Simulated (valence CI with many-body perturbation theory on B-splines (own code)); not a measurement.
**Bk LXVI in brief**

Computed by relativistic CI+MBPT: four valence electrons over a frozen Dirac-Fock core [Ar] 3d10, radial functions for each j: 9 s, 9 p, 8 d, 6 f, 3 g, 1 h, with the one-electron correlation potential Σ1, the two-electron term Σ2, the three-electron term Σ3, Breit, model QED; selected CI, second order for the rest, scaled by the run's own slope (own B-spline code, finite nucleus).

The last digits are not significant, and no measured levels were compared; by estimate large intervals hold to a few tenths of a per cent, small ones and those within an open d or f shell to about a per cent.

Levels are named by their leading jj configuration (3d3/2^4 stands for four electrons in 3d with j = 3/2), which in mixed levels can hold well under half, so a name can repeat and another be missing.

Rates and lifetimes use the calculated energies. Strong lines usually hold to 10 to 20 %, long lifetimes can be off by a factor of two.

Problem. What is the ground level?

Solution. (4s^2 4p1/2^2) J=0, composition 68 % 4s2 4p2 3P + 32 % 4s2 4p2 1S.

Problem. What is the ionisation energy?

Solution. 4945.3 eV; NIST lists 4940 ± 30 eV (theoretical).

Problem. How well does LS coupling describe the low levels?

Solution. Among the lowest 20 levels the leading LS term, summed over configurations, holds 59 % on average. For single configurations the figures are 58 % in LS and 98 % in jj coupling. Terms mix most in the J = 2 level at 67.455 Ry, where the leading one holds 26 %.

Problem. Name the longest-lived excited levels whose lifetime is computed, and their main decay.

Solution. (4s^2 4p1/2 4p3/2) J=2 at 30.636 Ry lives 20.3 ns, mostly by E2 to (4s^2 4p1/2^2) J=0; (4s^2 4p1/2 4p3/2) J=1 at 30.188 Ry lives 2.44 ns, mostly by M1 to (4s^2 4p1/2^2) J=0; (4s^2 4p3/2 4d5/2) J=4 at 84.533 Ry lives 1.28 ns, mostly by E1 to (4s 4p1/2^2 4d5/2) J=3.

Problem. What are the static dipole polarisabilities of the lowest levels?

Solution. (4s^2 4p1/2^2) J=0 0.00552 bohr³, of which the core gives 0.000539.

Cost: the calculation behind this took 49 s of wall time on one thread of Arm Neoverse V1. The host was shared, so the time is rough.
